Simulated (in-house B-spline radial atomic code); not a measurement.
Ra+ is squeezed into an impenetrable sphere of radius R (the orbitals vanish at R). Method: Dirac-Hartree-Fock, average of configuration, Fermi nucleus of rms radius 5.7211 fm. Calculated with a radial B-spline atomic code at the basis-set limit.

Energies in eV above the free ion in [Rn] 7s1:

```tsv
R (bohr)	highest level (eV)	[Rn] 7s1	[Xe] 4f14 5d10 6s2 6p5 6f1 7s1	[Rn] 7f1
7.64	-9.05	0.4665	28.96	25.07
6.62	-8.28	1.264	32.25	32.54
4.85	-2.38	8.034	48.95	61.5
4.48	1.08	12.56	57.43	73.81
3.37	28.9	59.56	126.1	157.7
2.93	58	122.8	205.7	244.9
2.62	93.6	214.2	313.4	358.2
2.18	189	515.2	647.5	700.1
1.85	337	1092	1260	1317
1.4	827	3641	3866	3919
```

Task: Does [Xe] 4f14 5d10 6s2 6p5 6f1 7s1 fall below [Rn] 7s1 under compression?

Result: No, it stays above over the whole range.

Task: Does [Rn] 7f1 fall below [Rn] 7s1 under compression?

Result: No, it stays above over the whole range.

The highest level is first positive in the row R = 4.48 bohr, pushed up by confinement above the zero of the free ion's potential. Each configuration is held fixed and needn't be the lowest in the sphere.

Run times: 31 timed runs behind this needed 0.76 to 1.7 s of wall time each (median 0.93 s), on one thread (processor not recorded).
